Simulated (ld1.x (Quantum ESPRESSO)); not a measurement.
**Lu PAW: all-electron and pseudo phase curves**

* Element: Lu
* Generator: ld1.x (Quantum ESPRESSO) 7.5
* Type: PAW
* Functional: BLYP
* Relativity: scalar-relativistic
* Frozen core: [Kr] 4d10 5s2
* Valence charge: 23
* Reference configuration: 4f14 5p6 5d1 6s0 6p0 (charge +2)
* Partial waves: 6s (bound, empty): rcut 2.35, rcutus 3.25 bohr; 6s channel at 0.35 Ry: rcut 2.35, rcutus 3.25 bohr; 5p (bound): rcut 2.25, rcutus 2.60 bohr; 6p (bound, empty): rcut 2.25, rcutus 2.60 bohr; 5d (bound): rcut 2.00, rcutus 2.75 bohr; 5d channel at 0.15 Ry: rcut 2.00, rcutus 2.75 bohr; 4f (bound): rcut 0.65, rcutus 0.70 bohr; 4f channel at -1.1 Ry: rcut 0.65, rcutus 0.70 bohr
* Local potential: all-electron potential smoothed inside 2.30 bohr (lloc = -2)
* Core correction: Bessel-smoothed model core, default radius (core density twice the valence density)
* Augmentation charge: PSQ, inside the norm-conserving radii

The phase is arctan(r·u′/u) with u = r·R(r), unwrapped; energies in Ry, scanned from -5 to 5 Ry. A pole is an energy at which the radial function vanishes at the test radius. The pseudo phase is shifted by a multiple of π to meet the all-electron one at the reference energy, and phase errors are pseudo minus all-electron; the curves can meet again beyond the range given. Levels narrower than the energy grid can be missing from the lists of poles.

```csv
channel,radius (bohr),reference energy (Ry),"poles, all-electron","poles, pseudo",unbroken range about the reference energy with phases within 0.05 rad,phase error 1 Ry above the reference energy (rad)
s,3.56,-1.23,"-0.42, 4.32","-0.42, 1.82, 4.26",below 1.4,-0.000
p,3.56,-0.85,"-3.38, 0.54","-3.38, 0.53",below 2.2,-0.001
d,3.56,-1.11,"-0.88, 2.34","-0.88, 2.31",below 3.9,-0.000
f,3.56,-1.78,1.30,1.31,below 2.6,+0.000
```

Phases in the s channel:

```json
{"E (Ry)": "-5.00", "all-electron": "1.421", "pseudo": "1.420"}
{"E (Ry)": "-4.74", "all-electron": "1.415", "pseudo": "1.414"}
{"E (Ry)": "-4.48", "all-electron": "1.407", "pseudo": "1.407"}
{"E (Ry)": "-4.22", "all-electron": "1.399", "pseudo": "1.399"}
{"E (Ry)": "-3.96", "all-electron": "1.390", "pseudo": "1.390"}
{"E (Ry)": "-3.70", "all-electron": "1.379", "pseudo": "1.379"}
{"E (Ry)": "-3.44", "all-electron": "1.366", "pseudo": "1.365"}
{"E (Ry)": "-3.18", "all-electron": "1.349", "pseudo": "1.349"}
{"E (Ry)": "-2.92", "all-electron": "1.328", "pseudo": "1.327"}
{"E (Ry)": "-2.66", "all-electron": "1.299", "pseudo": "1.299"}
{"E (Ry)": "-2.40", "all-electron": "1.257", "pseudo": "1.257"}
{"E (Ry)": "-2.14", "all-electron": "1.189", "pseudo": "1.189"}
{"E (Ry)": "-1.88", "all-electron": "1.060", "pseudo": "1.059"}
{"E (Ry)": "-1.62", "all-electron": "0.722", "pseudo": "0.721"}
{"E (Ry)": "-1.36", "all-electron": "-0.356", "pseudo": "-0.356"}
{"E (Ry)": "-1.10", "all-electron": "-1.170", "pseudo": "-1.170"}
{"E (Ry)": "-0.84", "all-electron": "-1.417", "pseudo": "-1.417"}
{"E (Ry)": "-0.58", "all-electron": "-1.527", "pseudo": "-1.528"}
{"E (Ry)": "-0.32", "all-electron": "-1.595", "pseudo": "-1.595"}
{"E (Ry)": "-0.06", "all-electron": "-1.647", "pseudo": "-1.647"}
{"E (Ry)": "0.20", "all-electron": "-1.694", "pseudo": "-1.694"}
{"E (Ry)": "0.46", "all-electron": "-1.745", "pseudo": "-1.745"}
{"E (Ry)": "0.72", "all-electron": "-1.809", "pseudo": "-1.809"}
{"E (Ry)": "0.98", "all-electron": "-1.904", "pseudo": "-1.906"}
{"E (Ry)": "1.24", "all-electron": "-2.077", "pseudo": "-2.096"}
{"E (Ry)": "1.50", "all-electron": "-2.497", "pseudo": "-2.666"}
{"E (Ry)": "1.76", "all-electron": "-3.455", "pseudo": "-4.323"}
{"E (Ry)": "2.02", "all-electron": "-4.120", "pseudo": "-6.807"}
{"E (Ry)": "2.28", "all-electron": "-4.369", "pseudo": "-7.428"}
{"E (Ry)": "2.54", "all-electron": "-4.486", "pseudo": "-7.596"}
{"E (Ry)": "2.80", "all-electron": "-4.554", "pseudo": "-7.680"}
{"E (Ry)": "3.06", "all-electron": "-4.599", "pseudo": "-7.732"}
{"E (Ry)": "3.32", "all-electron": "-4.633", "pseudo": "-7.769"}
{"E (Ry)": "3.58", "all-electron": "-4.658", "pseudo": "-7.798"}
{"E (Ry)": "3.84", "all-electron": "-4.680", "pseudo": "-7.821"}
{"E (Ry)": "4.10", "all-electron": "-4.698", "pseudo": "-7.842"}
{"E (Ry)": "4.36", "all-electron": "-4.715", "pseudo": "-7.861"}
{"E (Ry)": "4.62", "all-electron": "-4.730", "pseudo": "-7.880"}
{"E (Ry)": "4.88", "all-electron": "-4.746", "pseudo": "-7.899"}
```

Timing: the calculation behind this took 5.6 s of wall time on one thread (processor not recorded).
